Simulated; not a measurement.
Task: Cm+, configuration [Rn] 5f7 6d1 7s1 (not the ground configuration). Calculated with a radial shooting solver on a logarithmic mesh with Libxc functionals: scalar-relativistic Kohn-Sham, BLYP, spin-polarised, spherical densities, finite nucleus; open shells are filled with parallel spins first (spin-orbit coupling, left out, can overturn this in heavy ions); Fermi nuclear charge, rms radius 5.8153 fm. Some entries of the table are withheld. Estimate them.

orbital,occ.,eigenvalue (eV),<r^2> (bohr^2),r(max) (bohr)
1s up,1,-128718.2,0.0002317,0.007511
1s down,1,-128718.2,0.0002317,0.007511
2s up,1,-24477.48,0.003441,0.04519
2s down,1,-24477.44,0.003441,0.04519
2p up,3,-20033.89,0.003148,0.03909
2p down,3,-20033.85,0.003148,0.03909
3s up,1,-6272.341,0.02205,0.1283
3s down,1,-6271.506,0.02205,0.1282
3p up,3,-5050.852,0.02404,0.1321
3p down,3,-5049.974,0.02404,0.1321
3d up,5,-4056.484,0.02010,0.1082
3d down,5,-4055.788,0.02009,0.1082
4s up,1,-1644.513,0.1008,0.2849
4s down,1,-1643.957,0.1008,0.2849
4p up,3,-1245.980,0.1190,0.3065
4p down,3,-1245.514,0.1190,0.3065
4d up,5,-867.9402,0.1291,0.3091
4d down,5,-867.4224,0.1291,0.3092
4f up,7,-476.1647,0.1250,0.2662
4f down,7,-475.3512,0.1249,0.2663
5s up,1,-380.2297,0.4213,0.5857
5s down,1,-377.5681,0.4191,0.5847
5p up,3,-254.5738,0.5391,0.6529
5p down,3,-251.1500,0.5359,0.6513
5d up,5,-128.4123,0.7365,0.7323
5d down,5,-124.3472,0.7327,0.7298
6s up,1,-63.3600,2.008,1.230
6s down,1,-59.5360,2.046,1.235
6p up,3,-33.1183,3.146,1.478
6p down,3,-30.1538,3.262,1.493
5f up,7,-14.2859,1.809,0.9188
7s up,1,-10.2768,13.59,3.080
5f down,0,-10.2638,1.987,0.9177
6d up,1,-8.2766,(1),2.180
6d down,0,-6.6561,(2),2.270

Result: 
(1) 6d up <r^2> (bohr^2): 9.044
(2) 6d down <r^2> (bohr^2): 10.36

The calculation behind this took 0.55 s (wall time) on one thread (processor not recorded).
